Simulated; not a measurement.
Candidate structures and what became of them. C2HO (charge +1). Multiplicity 1 throughout.

A. [C+]1=CO1
B. [C+]#CO
C. [CH+]=C=O

From which guess does PBE-D3(BJ)/def2-TZVP, restricted reach the lowest energy?

C (final structure: same bonds; Cs).

```json
[
 {"": "A", "first stationary point": "minimum", "final structure": "same bonds", "point group": "Cs", "ΔE (kcal/mol)": "21.3"},
 {"": "B", "first stationary point": "minimum", "final structure": "same bonds", "point group": "C1", "ΔE (kcal/mol)": "53.4"},
 {"": "C", "first stationary point": "first-order saddle (C∞v; mode on H; against the end: C–C 1.31 against 1.39 Å; sorted bond angles differing by up to 57°)", "final structure": "same bonds", "point group": "Cs", "ΔE (kcal/mol)": "0.0"}
]
```

A symmetric start tends to keep its symmetry and may stop on a saddle point; such points were followed down their imaginary modes. ΔE is the electronic energy of the final structure above the lowest one found. Bonds are judged by distance (1.2 times the sum of covalent radii, 1.32 for bridging hydrogen, 1.5 where pieces are held stiffly; atoms across a flat four-ring of two O, N, S or halogen bridges, and doubly bridged s-block atoms, are not joined). These are local relaxations, not a global search. Each isomer stands in the conformation that its start led to.
A: The multiplicity was held at 1; other spin states were not compared, and one may lie lower.
C: Runs at its linear first point give bends that are not degenerate, as for one component of a Π or Δ state.
